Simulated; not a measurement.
Reactions of C2H8BNSi, SMILES `C=C([SiH3])BN`.

Isolated molecules relaxed with PBE0-D4/def2-TZVP; ΔE leaves out vibrations. CCSD(T)/CBS is the MP2 limit (def2-TZVPP, def2-QZVPP) plus CCSD(T) − MP2 in def2-TZVPP, frozen cores. This one scheme is used for every species. DFT in def2-TZVPP. For Br outer-core shells are correlated without core-valence functions, which leaves a few kJ/mol of doubt a bond. Scalar relativity is left out up to krypton. Each species was taken in one conformer, which may not be the lowest.

```json
{"reaction": "`C=C([SiH3])BN` + `OC[SiH2]F` → `NBOC[SiH2]F` + `C=C[SiH3]`", "CCSD(T)/CBS(def2) (kJ/mol)": "?"}
{"reaction": "`C=C([SiH3])BN` + `OCF` → `NBOCF` + `C=C[SiH3]`", "CCSD(T)/CBS(def2) (kJ/mol)": "-93"}
{"reaction": "`C=C([SiH3])BN` + `NBF` → `C=C([SiH3])NBF` + `BN`", "CCSD(T)/CBS(def2) (kJ/mol)": "65"}
{"reaction": "`C=C([SiH3])BN` + HCl → `NBCl` + `C=C[SiH3]`", "CCSD(T)/CBS(def2) (kJ/mol)": "-70"}
{"reaction": "`C=C([SiH3])BN` + HBr → `NBBr` + `C=C[SiH3]`", "CCSD(T)/CBS(def2) (kJ/mol)": "-65"}
{"reaction": "`C=C([SiH3])BN` + `[NH2][AlH2]` → `C=C([SiH3])[NH][AlH2]` + `BN`", "CCSD(T)/CBS(def2) (kJ/mol)": "?"}
```

(1) Fill in the missing values. (Best estimate.)

Largest T1 diagnostic: 0.013, for `C=C([SiH3])BN`.

Answers

(1) The calculation gave: `C=C([SiH3])BN` + `OC[SiH2]F` → `NBOC[SiH2]F` + `C=C[SiH3]`: -98.7 kJ/mol; `C=C([SiH3])BN` + `[NH2][AlH2]` → `C=C([SiH3])[NH][AlH2]` + `BN`: +66.3 kJ/mol.

Wall times of runs on species here (2 to 13 atoms): PBE0-D4/def2-TZVPP single point (15 runs), 0.2 to 4.3 s each on 2 to 4 threads, plus one NVIDIA H100 GPU for one of the runs; PBE0-D4/def2-TZVP vibrational analysis (11 runs), 1.5 s to 3.3 min each on 2 to 4 threads. They ran on various AMD EPYC and Arm Neoverse processors (where recorded). Some hosts and some GPUs were shared, and the program was a development build.
